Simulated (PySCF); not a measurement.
One of the candidates below gave these computed data.

All candidates are C6H8S.

| technique | computed result |
| --- | --- |
| UV, strongest line | among the 6 lowest singlet transitions: S3 at 5.33 eV (232 nm, f = 0.341) [TDDFT PBE0/def2-SVPD] |
| Triplet | lowest triplet excitation (Tamm–Dancoff): 3.29 eV [TDA PBE0/def2-SVPD] |
| UV, first state | lowest singlet excitation: 4.43 eV (280 nm, f = 0.044) [TDDFT PBE0/def2-SVPD] |
| NMR, other nuclei | isotropic shieldings of nuclei other than C and H, by class: 500 (1 S) ppm [GIAO PBE0/pcSseg-1] |
| 1H NMR | chemical shifts (computed TMS as zero) by class: 6.12 (1 H), 6.05 (1 H), 5.81 (1 H), 3.30 (2 H), 2.26 (3 H) ppm [GIAO PBE0/pcSseg-1] |
| Dipole | 1.56 D [PBE0/def2-SVPD] |
| 13C NMR | chemical shifts (computed TMS as zero) by class: 135.9 (1 C), 125.5 (1 C), 97.2 (1 C), 90.3 (1 C), 27.8 (1 C), 19.4 (1 C) ppm [GIAO PBE0/pcSseg-1] |
| Rotational structure | rotational constants A, B, C: 4.761, 0.958, 0.848 GHz [GFN2-xTB] |
| Polarisability | 98.9 au [PBE0/def2-SVPD] |

The electronic properties come from PySCF, for the isolated species, density fitting. Levels stand in brackets. Geometry: GFN2-xTB, one conformer, isolated molecule. NMR values are class means; diastereotopic atoms form classes of their own.

Question: Which candidate is it?
A. `CCc1cccs1`
B. `C=CC#CCSC`
C. `C=CC(=C)C(C)=S`

Answer: B. It is `C=CC#CCSC`. Numbering: `[CH2:1]=[CH:2][C:3]#[C:4][CH2:5][S:6][CH3:7]`. Its formula, C6H8S, gives 3 degrees of unsaturation: 0 rings and 3 π bonds in the structure found. 6 carbons fall into 6 classes; from least to most shielded: terminal =CH2 carbon [C1] (135.9 ppm), alkene CH carbon [C2] (125.5 ppm), alkyne carbon [C4] (97.2 ppm), alkyne carbon [C3] (90.3 ppm), sp3 carbon bound to sulfur [C5] (27.8 ppm), S-methyl carbon [C7] (19.4 ppm). Hydrogen classes from least to most shielded: 1 H on an alkene CH carbon, C2 (6.12 ppm), 1 H on a terminal =CH2 carbon, C1 (6.05 ppm), 1 H on a terminal =CH2 carbon, C1 (5.81 ppm), 2 H on an sp3 carbon bound to sulfur, C5 (3.30 ppm), 3 H on an S-methyl carbon, C7 (2.26 ppm, a mean of values up to 0.9 ppm apart in this geometry). The other shieldings belong to: 500 ppm, sulfide sulfur [S6]. S1 is mainly HOMO→LUMO (weight 0.91); the largest Löwdin shares of the orbital it empties are 0.65 on the sulfide sulfur, 0.09 on the S-methyl carbon, 0.06 on the sp3 carbon bound to sulfur and 0.06 on an alkyne carbon, of the orbital it fills 0.28 on the terminal =CH2 carbon, 0.21 on the alkene CH carbon, 0.14 on an alkyne carbon and 0.12 on an alkyne carbon. The optimised geometry has point group C1 and is an asymmetric top.

The others, at the same levels:
- `C=CC(=C)C(C)=S` fails: its computed 13C shifts are 265.6 (1 C), 160.5 (1 C), 146.1 (1 C), 131.9 (1 C), 119.9 (1 C), 44.3 (1 C) ppm, 1H shifts are 6.66 (1 H), 5.88 (1 H), 5.86 (1 H), 5.64 (1 H), 5.57 (1 H), 3.30 (3 H) ppm and rotational constant A is 2.597 GHz (against 4.761 GHz).
- `CCc1cccs1` fails: its computed 13C shifts are 159.3 (1 C), 132.4 (1 C), 130.6 (1 C), 127.8 (1 C), 29.1 (1 C), 23.4 (1 C) ppm, 1H shifts are 7.05 (1 H), 6.98 (1 H), 6.91 (1 H), 2.89 (2 H), 1.30 (3 H) ppm and rotational constant A is 4.429 GHz (against 4.761 GHz).

Each candidate is one conformer, not necessarily the lowest. The conformers computed, where there is a choice (atom-mapped SMILES and torsion angles):
- `[CH2:1]=[CH:2][C:3]#[C:4][CH2:5][S:6][CH3:7]`: C4–C5–S6–C7 -63°
- `[CH2:1]=[CH:2][C:3](=[CH2:4])[C:5]([CH3:6])=[S:7]`: C1–C2–C3–C4 159°, C2–C3–C5–C6 145°
- `[CH3:1][CH2:2][c:3]1[cH:4][cH:5][cH:6][s:7]1`: C1–C2–C3–C4 107°

Cost: 6 timed runs behind this (inputs of 15 atoms) needed 20 to 48 s of wall time each (median 37 s), on one thread (processor not recorded). Of these: PBE0/pcSseg-1 NMR shielding (3 runs), 20 to 37 s each; TDDFT PBE0/def2-SVPD, 48 s. Each time covers all that its run computed.
